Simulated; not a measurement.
Computed with an electronic-structure code on PBE0-D4/def2-TZVP structures; ΔE is electronic, products minus reactants. CBS: MP2 limit from def2 TZ/QZ plus the TZ coupled-cluster correction, frozen cores. DFT in def2-TZVPP. B3LYP here is the variant with VWN-RPA as its local correlation; programs differ in this. For Ge outer-core shells are correlated without core-valence functions, which leaves a few kJ/mol of doubt a bond. Scalar relativity is left out up to krypton. One conformer a species, not always the lowest.

`C=N[CH](F)[GeH3]` + `C[SiH](F)[SiH2]N` → `C[SiH](F)[GeH3]` + `C=NC(F)[SiH2]N`  (redistribution)

```csv
level,ΔE (kJ/mol),difference from CCSD(T)/CBS
B3LYP-D4,-60.1,-2.3
ωB97M-V,-63.3,-5.5
PBE,-57.7,0.1
r2SCAN,-63.2,-5.4
HF/def2-TZVPP,-58.1,-0.3
SCS-MP2/def2-TZVPP,-56.2,1.6
CCSD(T)/def2-TZVPP,-56.2,1.6
HF/def2-QZVPP,-58.1,-0.3
SCS-MP2/def2-QZVPP,-56.9,0.9
MP2/CBS(def2),-60.0,-2.2
CCSD(T)/CBS,-57.8,0
```

Largest T1 diagnostic among the species: 0.013.

CCSD(T)/CBS has its own doubt, a few kJ/mol and more with outer-core shells, so smaller differences from it don't rank the levels.

Wall times of runs on species here: PBE0-D4/def2-TZVP vibrational analysis (2 runs), 3 to 3.1 min each. They ran on 4 threads of Intel Xeon Platinum 8259CL (where recorded). Some shared hosts; development build.
